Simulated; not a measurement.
`[SiH3][Zn][Cl]` + `CCO` → `CC[O][Zn][Cl]` + SiH₄ at 500 K and 1 bar (cleavage of the Zn–Si bond).

Program: an electronic-structure code. Geometries: PBE0-D4/def2-TZVP. ΔE: electronic, gas phase. CCSD(T)/CBS is the MP2 limit (def2-TZVPP, def2-QZVPP) plus CCSD(T) − MP2 in def2-TZVPP, frozen cores. This one scheme is used for every species. Scalar relativity is left out up to krypton. One conformer a species, not always the lowest.

```json
{"species": "`[SiH3][Zn][Cl]`", "CCSD(T)/CBS energy (Eh)": "-2529.09474", "H − E (kJ/mol)": "102.5", "S (J/(mol·K))": "359.2"}
{"species": "`CCO`", "CCSD(T)/CBS energy (Eh)": "-154.88256", "H − E (kJ/mol)": "240.4", "S (J/(mol·K))": "310.3"}
{"species": "`CC[O][Zn][Cl]`", "CCSD(T)/CBS energy (Eh)": "-2392.51110", "H − E (kJ/mol)": "231.2", "S (J/(mol·K))": "425.1"}
{"species": "SiH₄", "CCSD(T)/CBS energy (Eh)": "-291.46306", "H − E (kJ/mol)": "102.4", "S (J/(mol·K))": "230.9"}
```

H − E and S are ideal-gas, rigid-rotor, harmonic terms from PBE0-D4/def2-TZVP, for one conformer and one mirror image of each species. 1 Eh = 2625.50 kJ/mol, R = 8.31446 J/(mol·K).

Question: By hand: ΔE, ΔH, ΔS and ΔG.

Answer: ΔE = (-2392.51110) + (-291.46306) − (-2529.09474) − (-154.88256) = 0.00314 Eh = 8.2 kJ/mol. Δ(H − E) = 231.2 + 102.4 − 102.5 − 240.4 = -9.3, so ΔH = -1.1 kJ/mol. ΔS = 425.1 + 230.9 − 359.2 − 310.3 = -13.5 J/(mol·K). ΔG = -1.1 − 500 × (-13.5)/1000 = 5.7 kJ/mol.

Question: By hand: the equilibrium constant, and the temperature at which ΔG would vanish if ΔH and ΔS stayed fixed.

Answer: log₁₀ K = −ΔG/(RT ln 10) = -0.6. ΔG = 0 at ΔH/ΔS = 81 K, though so small a ΔH makes that figure unsure.

TΔS isn't small against ΔH here. The sign of ΔG lies within the doubt. A doubt of 5 kJ/mol in ΔE shifts log₁₀ K by 0.5 here. Other conformers and mirror images would add mixing entropy, several J/(mol·K) or more a flexible species. Modes under 60 cm⁻¹, often nearly free rotors, make the harmonic entropy too high. These are equilibria of isolated gas molecules and say nothing of rates. Largest T1 diagnostic: 0.015 (customary marks: 0.02 for closed shells, 0.045 for open ones).

Wall-clock times of runs on species here (5 to 10 atoms): PBE0-D4/def2-TZVPP single point (4 runs), 0.45 to 4.8 s each on 2 to 4 threads; CCSD(T)/def2-QZVPP single point, 12 s on 2 threads; PBE0-D4/def2-TZVP relaxation (4 runs), 2 to 59 s each on 2 to 4 threads; MP2/def2-QZVPP single point, 15 s on 2 threads; CCSD(T)/def2-TZVPP single point (2 runs), 1 to 30 s each on 2 threads; PBE0-D4/def2-TZVP vibrational analysis (4 runs), 9 s to 3.3 min each on 2 to 4 threads. They ran on Arm Neoverse V1 or Arm Neoverse V2 (where recorded). Some hosts were shared, and the program was a development build.
